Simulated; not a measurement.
Geometry optimisation, RKS B3LYP-D4/def2-SVP.

The input (input.yaml):

```yaml
crystal:
  periodic: [false, false, false]
  atoms:
    - { symbol: B, position_ang: [-1.2091, 1.50917, -0.07115] }
    - { symbol: C, position_ang: [0.11478, 1.36195, -0.4106] }
    - { symbol: Si, position_ang: [0.9549, -0.34095, -0.18568] }
    - { symbol: B, position_ang: [-0.38915, -1.5443, 0.54633] }
    - { symbol: H, position_ang: [-2.31561, 1.53961, 0.23692] }
    - { symbol: H, position_ang: [0.81766, 2.07345, -0.80768] }
    - { symbol: H, position_ang: [2.1586, -0.0941, 0.64356] }
    - { symbol: H, position_ang: [1.52842, -0.69223, -1.50729] }
    - { symbol: H, position_ang: [-0.55131, -1.65679, 1.69972] }
    - { symbol: H, position_ang: [-1.10918, -2.15581, -0.14412] }
basis:
  gaussian: { orbitals: def2-SVP }
hamiltonian:
  xc: b3lyp
  dispersion: d4
relax:
  f_tol: 0.015
  max_steps: 40
output:
  orbitals: {}
```

Launched with:

```bash
$ dft run input.yaml --threads 1 --pin off --max-ram 2048MiB --backend cpu --events-out ev --progress --plain --runs-dir out
```

Where does it end, and by what steps?

The forces met the threshold. After 28 steps the energy has fallen by 0.215 eV; H9 moved furthest, 1.34 Å.

```
step  energy less start (eV)  largest force component (eV/Å)  accepted
   0                  0.0000                           1.210       yes
   1                 -0.1068                           0.438       yes
   2                 -0.1339                           0.281       yes
   3                 -0.1407                           0.194       yes
   4                 -0.1446                           0.066       yes
   5                 -0.1447                           0.068       yes
   6                 -0.1451                           0.132       yes
   7                 -0.1459                           0.098       yes
   8                 -0.1486                           0.070       yes
   9                 -0.1507                           0.092       yes
  10                 -0.1529                           0.232       yes
  11                 -0.1554                           0.341       yes
  12                 -0.1593                           0.377       yes
  13                 -0.1779                           0.103       yes
  14                 -0.1868                           0.115       yes
  15                 -0.2018                           0.092       yes
  16                 -0.2032                           0.153       yes
  17                 -0.2048                           0.262       yes
  18                 -0.2132                           0.039       yes
  19                 -0.2142                           0.028       yes
  20                 -0.2145                           0.087       yes
  21                 -0.2149                           0.051       yes
  22                 -0.2151                           0.044       yes
  23                 -0.2153                           0.033       yes
  24                 -0.2152                           0.069        no
  25                 -0.2154                           0.021       yes
  26                 -0.2154                           0.023       yes
  27                 -0.2155                           0.018       yes
  28                 -0.2155                           0.009       yes
```

```xyz
10
Properties=species:S:1:pos:R:3
B -1.204 1.478 -0.337
C 0.156 1.433 -0.553
Si 0.933 -0.205 -0.085
B -0.383 -1.555 0.639
H -2.368 1.438 -0.125
H 0.798 2.223 -0.952
H 2.007 -0.005 0.946
H 1.621 -0.822 -1.269
H 0.007 -2.645 0.981
H -1.567 -1.340 0.755
```

Time of the run: 3.2 min on 1 thread of AMD EPYC (Zen 3), with other jobs on the host, peak memory 0.18 GiB.
